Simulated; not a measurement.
# A geometry optimisation of CHFGaZn with PBE0-D3(BJ)/def2-SVP

The starting geometry of this gas-phase doublet was optimised with GFN2-xTB.

```xyz
5

C    -0.1272   -1.0964    0.1625
F    -1.7224    1.2527   -0.2813
Ga   -2.1423   -0.6142   -0.6907
Zn    0.3991    0.7859    0.4846
H     0.4745   -1.3208   -0.7485
```

Predict what it relaxes into with PBE0-D3(BJ)/def2-SVP.

A new bond forms, giving a structure with F2 bridging Ga3 and Zn4, given below by its coordinates. Contacts that close: F2–Zn4 (2.30 → 1.95 Å).

The energy falls by 0.57 eV over 9 steps:

```tsv
step	E − E(last) (eV)
1	0.565
2	0.285
3	0.209
4	0.078
5	0.020
6	0.001
7	0.000
8	0.000
9	0.000
```

Final geometry (Å):

```xyz
5

C    -0.0823   -0.9033   -0.3222
F    -1.7141    1.2958    0.0264
Ga   -2.1027   -0.5464   -0.7200
Zn    0.1649    0.9101    0.3788
H     0.6159   -1.7490   -0.4363
```

Frequencies at the end are all real (lowest 133 cm⁻¹). Open shells are spin-unrestricted. Run with an electronic-structure code, 53 s on 2 threads of Arm Neoverse V2, with other jobs on the host.
